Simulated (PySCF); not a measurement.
Molecule: `[AsH3+][AlH2-][CH]1CCC1`, C$_{4}$H$_{12}$AlAs.

Atom-mapped SMILES (the numbers label the heavy atoms): `[AsH3+:1][AlH2-:2][CH:3]1[CH2:4][CH2:5][CH2:6]1`. Each H is labelled by its parent atom. Ha(C4), Ha(C5), Ha(C6) are cis to Al2 on the ring; Hb(C4), Hb(C5), Hb(C6) are trans to Al2 on the ring.

Geometry PBE0-D3(BJ)/def2-SVP throughout; GIAO in PySCF, gas phase, one conformer, non-relativistic; equivalent atoms averaged; basis pcSseg-1.

For orientation, PBE gives these absolute shieldings σ: As1 1736.4, Al2 404.7, C3 163.2, H(Al2) 26.78, H(As1) 27.55, Hb(C4)/Hb(C6) 28.58, Hb(C5) 29.20, Ha(C4)/Ha(C6) 29.38, Ha(C5) 29.83 ppm.

A run gave: As1 1638.9, Al2 421.8, C3 155.2, H(Al2) 28.21, H(As1) 28.32, Hb(C4)/Hb(C6) 29.31, Hb(C5) 29.77, Ha(C4)/Ha(C6) 30.01, Ha(C5) 30.45 ppm (absolute shieldings σ).

Problem. Which functional was used in that run?
A. BP86
B. HF
C. B97-2
D. LC-wPBE
E. WP04

Solution. E. As1 tells them apart best: WP04 gives 1638.9, BP86 gives 1730.5, B97-2 gives 1755.9, LC-wPBE gives 1786.0, HF gives 1864.4 ppm.

Time and hardware: 6 timed runs behind this (inputs of 18 atoms) took 17 to 52 s of wall time each (median 35 s), on one thread (processor not recorded). Of these: HF/pcSseg-1 NMR shielding, 17 s; LC-wPBE/pcSseg-1 NMR shielding, 52 s. The times give a sense of scale, and aren't a controlled comparison.
